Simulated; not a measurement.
Trend from Hf to Rn: ionisation energy by Delta-SCF between NIST ground configurations, and size. Calculated with a radial shooting solver on a logarithmic mesh with Libxc functionals: scalar-relativistic Kohn-Sham, r2SCAN, spin-polarised, spherical densities, finite nucleus; open shells are filled with parallel spins first (spin-orbit coupling, left out, can overturn this in heavy ions); meta-GGA in the generalised Kohn-Sham scheme; Fermi nuclear charge, rms radius of each element as measured or else 0.836 A^(1/3) + 0.57 fm.

species       configuration  IE (eV)  NIST (eV)  kind  -e(HOMO) (eV)  outermost  <r> outermost (bohr)
Hf        [Xe] 4f14 5d2 6s2    6.934      6.825  exp.     3.177 (5d)         6s                  3.63
Ta        [Xe] 4f14 5d3 6s2    7.020      7.550  exp.     4.432 (5d)         6s                  3.53
W         [Xe] 4f14 5d4 6s2    7.155      7.864  exp.     4.850 (6s)         6s                  3.45
Re        [Xe] 4f14 5d5 6s2    7.269      7.834  exp.     4.912 (6s)         6s                  3.38
Os        [Xe] 4f14 5d6 6s2    8.161      8.438  exp.     4.444 (5d)         6s                  3.16
Ir        [Xe] 4f14 5d7 6s2    8.820      8.967  exp.     5.973 (5d)         6s                  3.00
Pt        [Xe] 4f14 5d9 6s1    9.510      8.959  exp.     5.604 (5d)         6s                  2.86
Au       [Xe] 4f14 5d10 6s1    9.548      9.226  exp.     6.375 (6s)         6s                  2.81
Hg                     [Hg]   10.370     10.438  exp.     7.038 (6s)         6s                  2.67
Tl                 [Hg] 6p1    5.206      6.108  exp.     2.672 (6p)         6p                  3.72
Pb                 [Hg] 6p2    7.183      7.417  exp.     4.184 (6p)         6p                  3.28
Bi                 [Hg] 6p3    8.881      7.286  exp.     5.539 (6p)         6p                  2.98
Po                 [Hg] 6p4    7.886      8.418  exp.     4.817 (6p)         6p                  2.85
At                 [Hg] 6p5   10.008      9.318  exp.     6.511 (6p)         6p                  2.63
Rn                     [Rn]   11.867     10.749  exp.     8.047 (6p)         6p                  2.47

Reference values: NIST Atomic Spectra Database (exp. = measured, semi-emp. = semi-empirical, theory = theoretical value adopted there). Open shells are spherical and high-spin; term and fine-structure splittings are not resolved. Spin-orbit splitting is averaged out at the scalar-relativistic level.

Cost: 30 timed runs behind this took 0.21 to 0.37 s of wall time each (median 0.29 s), on one thread (processor not recorded).
